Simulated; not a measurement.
Species: the mendelevium ion Md3+. Configuration: [Hg] 5f13 6p5 (not the ground configuration).

All-electron calculation, scalar-relativistic Kohn-Sham, PBE, spin-polarised, spherical densities, point nucleus; open shells are filled with parallel spins first (spin-orbit coupling, left out, can overturn this in heavy ions). Program: a radial shooting solver on a logarithmic mesh with Libxc functionals.

Energy parts (eV):
part                       energy
total                  -970129.36
kinetic                1199780.26
electron-nucleus      -2507948.54
Hartree                 353296.96
exchange-correlation    -15258.04

Orbitals (lengths in bohr, moments of r in powers of bohr; r(max) is where P^2 peaks; r(90%) holds 90 % of the orbital's charge):
1s up: occ. 1; eigenvalue (eV) -146721.8; <r> 0.01176; r(max) 0.006740; r(90%) 0.0221
1s down: occ. 1; eigenvalue (eV) -146721.7; <r> 0.01176; r(max) 0.006740; r(90%) 0.0221
2s up: occ. 1; eigenvalue (eV) -28489.00; <r> 0.04938; r(max) 0.04142; r(90%) 0.0776
2s down: occ. 1; eigenvalue (eV) -28488.97; <r> 0.04938; r(max) 0.04142; r(90%) 0.0776
2p up: occ. 3; eigenvalue (eV) -22723.12; <r> 0.04751; r(max) 0.03660; r(90%) 0.0779
2p down: occ. 3; eigenvalue (eV) -22723.08; <r> 0.04751; r(max) 0.03660; r(90%) 0.0779
3s up: occ. 1; eigenvalue (eV) -7418.458; <r> 0.1278; r(max) 0.1182; r(90%) 0.188
3s down: occ. 1; eigenvalue (eV) -7418.287; <r> 0.1278; r(max) 0.1182; r(90%) 0.188
3p up: occ. 3; eigenvalue (eV) -5853.740; <r> 0.1346; r(max) 0.1237; r(90%) 0.202
3p down: occ. 3; eigenvalue (eV) -5853.556; <r> 0.1346; r(max) 0.1237; r(90%) 0.202
3d up: occ. 5; eigenvalue (eV) -4703.969; <r> 0.1231; r(max) 0.1016; r(90%) 0.190
3d down: occ. 5; eigenvalue (eV) -4703.817; <r> 0.1231; r(max) 0.1016; r(90%) 0.190
4s up: occ. 1; eigenvalue (eV) -2007.534; <r> 0.2743; r(max) 0.2622; r(90%) 0.392
4s down: occ. 1; eigenvalue (eV) -2007.398; <r> 0.2743; r(max) 0.2622; r(90%) 0.392
4p up: occ. 3; eigenvalue (eV) -1499.417; <r> 0.3003; r(max) 0.2855; r(90%) 0.433
4p down: occ. 3; eigenvalue (eV) -1499.296; <r> 0.3003; r(max) 0.2855; r(90%) 0.433
4d up: occ. 5; eigenvalue (eV) -1061.240; <r> 0.3102; r(max) 0.2879; r(90%) 0.457
4d down: occ. 5; eigenvalue (eV) -1061.105; <r> 0.3102; r(max) 0.2879; r(90%) 0.457
4f up: occ. 7; eigenvalue (eV) -620.9451; <r> 0.2995; r(max) 0.2458; r(90%) 0.459
4f down: occ. 7; eigenvalue (eV) -620.7596; <r> 0.2995; r(max) 0.2458; r(90%) 0.459
5s up: occ. 1; eigenvalue (eV) -483.9937; <r> 0.5553; r(max) 0.5324; r(90%) 0.782
5s down: occ. 1; eigenvalue (eV) -483.4747; <r> 0.5552; r(max) 0.5323; r(90%) 0.782
5p up: occ. 3; eigenvalue (eV) -320.9797; <r> 0.6324; r(max) 0.5984; r(90%) 0.898
5p down: occ. 3; eigenvalue (eV) -320.3594; <r> 0.6322; r(max) 0.5983; r(90%) 0.897
5d up: occ. 5; eigenvalue (eV) -170.4529; <r> 0.7301; r(max) 0.6664; r(90%) 1.06
5d down: occ. 5; eigenvalue (eV) -169.7180; <r> 0.7294; r(max) 0.6661; r(90%) 1.06
6s up: occ. 1; eigenvalue (eV) -91.1697; <r> 1.219; r(max) 1.115; r(90%) 1.73
6s down: occ. 1; eigenvalue (eV) -89.9985; <r> 1.219; r(max) 1.114; r(90%) 1.73
6p up: occ. 3; eigenvalue (eV) -53.5690; <r> 1.536; r(max) 1.362; r(90%) 2.21
6p down: occ. 2; eigenvalue (eV) -52.4291; <r> 1.542; r(max) 1.363; r(90%) 2.23
5f up: occ. 7; eigenvalue (eV) -34.2806; <r> 1.052; r(max) 0.8046; r(90%) 1.68
5f down: occ. 6; eigenvalue (eV) -33.3104; <r> 1.051; r(max) 0.8031; r(90%) 1.68

The highest occupied level is 5f down at -33.310 eV. The density falls to 0.001 e/bohr^3 at r = 3.29 bohr. Spin moment in Bohr magnetons: 2.

Cost: the calculation behind this took 0.51 s on one thread (processor not recorded).
